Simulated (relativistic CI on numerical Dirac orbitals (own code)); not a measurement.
# Forbidden lines of Db26+

Calculated at this level of theory: Dirac-Coulomb-Breit CI, KLI orbitals optimised for each configuration, model QED, unscaled Slater integrals (own radial code, finite nucleus).

Configurations in the expansion (outside the closed core [Kr] 4d10 4f14): 5s²5p⁶5d¹⁰5f, 5s²5p⁶5d¹⁰6s, 5s²5p⁶5d¹⁰6p, 5s²5p⁶5d¹⁰5g, 5s²5p⁶5d⁹5f², 5s²5p⁶5d¹⁰6d, 5s²5p⁶5d⁹5f6s, 5s²5p⁶5d⁹5f5g, 5s²5p⁵5d¹⁰5f², 5s²5p⁶5d¹⁰7s, 5s²5p⁶5d¹⁰6f, 5s²5p⁶5d⁹5f6p, 5s²5p⁶5d¹⁰7p, 5s²5p⁶5d¹⁰6g, 5s²5p⁶5d¹⁰7d, 5s²5p⁵5d¹⁰5f5g, 5s5p⁶5d¹⁰5f², 5s²5p⁶5d¹⁰8s, 5s²5p⁶5d¹⁰8p, 5s²5p⁵5d¹⁰5f6s. Double excitations out of closed p, d and f shells are left out; levels of such configurations are missing from the list, as are those of other unlisted configurations, and high levels can miss mixing partners.

| λ vac (Å) | Lower | Upper | Type | A (s⁻¹) | gf | Branching (%) |
| --- | --- | --- | --- | --- | --- | --- |
| 63.438 | 5s²5p⁶5d¹⁰5f ²F°5/2 [1] | 5s²5p⁶5d⁹5f6s ⁴H°7/2 [98] | E2 | 5.18e+06 | 2.50e-05 | 84.2 |
| 67.955 | 5s²5p⁶5d¹⁰5f ²F°5/2 [1] | 5s²5p⁶5d⁹5f6s ²F°7/2 [75] | E2 | 1.47e+06 | 8.12e-06 | 26.7 |
| 68.875 | 5s²5p⁶5d¹⁰5f ²F°5/2 [1] | 5s²5p⁶5d⁹5f6s ⁴F°9/2 [63] | E2 | 4.35e+05 | 3.09e-06 | 9.6 |
| 69.662 | 5s²5p⁶5d¹⁰5f ²F°5/2 [1] | 5s²5p⁶5d⁹5f6s ²D°5/2 [53] | E2 | 5.00e+06 | 2.18e-05 | 48.0 |
| 69.671 | 5s²5p⁶5d¹⁰5f ²F°7/2 [3] | 5s²5p⁶5d⁹5f6s ²F°5/2 [81] | E2 | 1.51e+07 | 6.59e-05 | 93.0 |
| 69.703 | 5s²5p⁶5d¹⁰5f ²F°7/2 [3] | 5s²5p⁶5d⁹5f² ²H11/2 [80] | M2 | 1.31e+04 | 1.15e-07 | 41.8 |
| 69.779 | 5s²5p⁶5d¹⁰5f ²F°7/2 [3] | 5s²5p⁶5d⁹5f6s ²G°9/2 [79] | E2 | 1.75e+07 | 1.28e-04 | 97.2 |
| 69.985 | 5s²5p⁶5d¹⁰5f ²F°7/2 [3] | 5s²5p⁶5d⁹5f6s ²F°7/2 [75] | E2 | 3.53e+06 | 2.08e-05 | 64.4 |
| 70.257 | 5s²5p⁶5d¹⁰5f ²F°5/2 [1] | 5s²5p⁶5d⁹5f6s ²G°7/2 [48] | E2 | 2.06e+07 | 1.22e-04 | 99.4 |
| 70.356 | 5s²5p⁶5d¹⁰5f ²F°7/2 [3] | 5s²5p⁶5d⁹5f6s ²F°7/2 [70] | E2 | 1.88e+07 | 1.11e-04 | 98.6 |
| 70.469 | 5s²5p⁶5d¹⁰5f ²F°5/2 [1] | 5s²5p⁶5d⁹5f6s ⁴F°5/2 [46] | E2 | 1.64e+07 | 7.32e-05 | 89.8 |
| 70.508 | 5s²5p⁶5d¹⁰5f ²F°5/2 [1] | 5s²5p⁶5d⁹5f6s ⁴G°9/2 [44] | E2 | 6.54e+06 | 4.87e-05 | 97.7 |
| 70.524 | 5s²5p⁶5d¹⁰5f ²F°7/2 [3] | 5s²5p⁶5d⁹5f6s ⁴G°11/2 [68] | E2 | 3.62e+06 | 3.24e-05 | 96.9 |
| 70.864 | 5s²5p⁶5d¹⁰5f ²F°7/2 [3] | 5s²5p⁶5d⁹5f² ²H11/2 [64] | M2 | 7.97e+03 | 7.20e-08 | 40.2 |
| 70.943 | 5s²5p⁶5d¹⁰5f ²F°5/2 [1] | 5s²5p⁶5d⁹5f6s ⁴F°7/2 [37] | E2 | 3.65e+04 | 2.20e-07 | 31.9 |
| 70.962 | 5s²5p⁶5d¹⁰5f ²F°7/2 [3] | 5s²5p⁶5d⁹5f6s ⁴F°9/2 [63] | E2 | 4.04e+06 | 3.05e-05 | 89.0 |
| 70.976 | 5s²5p⁶5d¹⁰5f ²F°7/2 [3] | 5s²5p⁶5d⁹5f² ²H11/2 [62] | M2 | 2.31e+04 | 2.10e-07 | 85.3 |
| 71.238 | 5s²5p⁶5d¹⁰5f ²F°5/2 [1] | 5s²5p⁶5d⁹5f6s ²D°3/2 [35] | E2 | 1.76e+07 | 5.37e-05 | 4.3 |
| 71.512 | 5s²5p⁶5d¹⁰5f ²F°5/2 [1] | 5s²5p⁶5d⁹5f6s ²H°9/2 [32] | E2 | 1.52e+07 | 1.17e-04 | 99.8 |
| 71.573 | 5s²5p⁶5d¹⁰5f ²F°7/2 [3] | 5s²5p⁶5d⁹5f6s ²H°11/2 [57] | E2 | 1.83e+07 | 1.69e-04 | 99.7 |
| 71.687 | 5s²5p⁶5d¹⁰5f ²F°7/2 [3] | 5s²5p⁶5d⁹5f6s ²D°3/2 [56] | E2 | 1.07e+07 | 3.30e-05 | 6.2 |
| 71.743 | 5s²5p⁶5d¹⁰5f ²F°5/2 [1] | 5s²5p⁶5d⁹5f6s ⁴D°5/2 [27] | E2 | 8.85e+05 | 4.10e-06 | 79.7 |
| 71.797 | 5s²5p⁶5d¹⁰5f ²F°7/2 [3] | 5s²5p⁶5d⁹5f6s ²D°5/2 [53] | E2 | 5.27e+06 | 2.44e-05 | 50.5 |
| 72.433 | 5s²5p⁶5d¹⁰5f ²F°5/2 [1] | 5s²5p⁶5d⁹5f6s ²P°1/2 [21] | E2 | 2.10e+07 | 3.30e-05 | 87.0 |
| 72.655 | 5s²5p⁶5d¹⁰5f ²F°7/2 [3] | 5s²5p⁶5d⁹5f6s ⁴F°5/2 [46] | E2 | 1.82e+06 | 8.63e-06 | 10.0 |
| 73.158 | 5s²5p⁶5d¹⁰5f ²F°7/2 [3] | 5s²5p⁶5d⁹5f6s ⁴F°7/2 [37] | E2 | 4.06e+04 | 2.61e-07 | 35.5 |
| 73.957 | 5s²5p⁶5d¹⁰5f ²F°7/2 [3] | 5s²5p⁶5d⁹5f6s ⁴H°11/2 [30] | E2 | 2.66e+05 | 2.62e-06 | 99.8 |
| 74.010 | 5s²5p⁶5d¹⁰5f ²F°7/2 [3] | 5s²5p⁶5d⁹5f6s ⁴D°5/2 [27] | E2 | 2.03e+05 | 1.00e-06 | 18.3 |
| 74.014 | 5s²5p⁶5d¹⁰5f ²F°5/2 [1] | 5s²5p⁶5d⁹5f6s ⁴P°1/2 [10] | E2 | 1.89e+06 | 3.10e-06 | 2.6 |
| 550.99 | 5s²5p⁶5d⁹5f² ²K13/2 [11] | 5s²5p⁶5d⁹5f² ⁴K11/2 [94] | M1 | 7.34e+04 | 4.01e-05 | 54.9 |

Terms are leading LS components. Brackets give the number of a level in order of energy, since labels repeat. The list gives strong lines, with weight on those to low levels, among the lowest 400 of 814 levels, so that lines to higher ones, which can be the strongest, are missing. Levels whose partners in the same complex of configurations lie outside the list can be far off, and so can their lines. Rates are taken at the computed energies, electric ones in the length gauge.

At this charge transitions that keep the count of f electrons are usually good to a few per cent. Terms inside the open d or f shell come out 10 to 20 % too wide with unscaled integrals. Levels that differ in their count of f electrons can be misplaced by several ten thousand cm⁻¹, since the correlation energy of f electrons is missing or only estimated; rates across such gaps can be off by orders of magnitude.

LS names give the leading component of a level, which can be under half, so a name can repeat, a term be missing and a line seem to break the LS rules.

The run behind this took 2.5 s (wall time) on one thread of Arm Neoverse V1. The host was shared with other jobs.
